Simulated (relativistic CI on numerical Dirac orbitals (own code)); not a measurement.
Calculated at this level of theory: Dirac-Coulomb-Breit CI, orbitals from a KLI potential per configuration, a model potential for QED, unscaled Slater integrals (own radial code, finite nucleus).

The strongest absorption lines from the ground level of an ion, among the configurations computed and to levels below about 1020 eV (vacuum wavelength in nm, gf): 1.6610 (0.0081), 1.9846 (0.066), 2.1364 (5.8), 2.1843 (3.1e-05), 2.2180 (0.00018), 2.2237 (0.00037), 2.2245 (1.2), 2.4687 (3.3e-05).

Which ion is it?
A. Cn LV
B. Ts LVIII
C. Bh L
D. Ts LX

D. Ts LX has 58 electrons and the ground level 4s²4p⁶4d¹⁰4f¹² ³H6; the strongest line goes to 4s²4p⁶4d⁹4f¹³ ³G°5. The pattern of lines fixes the number of electrons, and along that sequence the line energies rise steadily with the charge (about as its square where n changes within one kind of shell, about linearly where n is kept but much faster in heavy ions where fine structure, which grows about as Z⁴, sets the gap, and irregularly where shells cross), which fixes Z. Configurations outside the model, such as inner-shell arrays, can give stronger lines. At this charge energies of transitions that change n are usually good to better than 1 %, and those within a shell (Δn = 0) to a few per cent.

LS names give the leading component of a level, which can be under half, so a name can repeat, a term be missing and a line seem to break the LS rules.

The calculation behind this needed 1.7 s of wall time on one thread (processor not recorded).
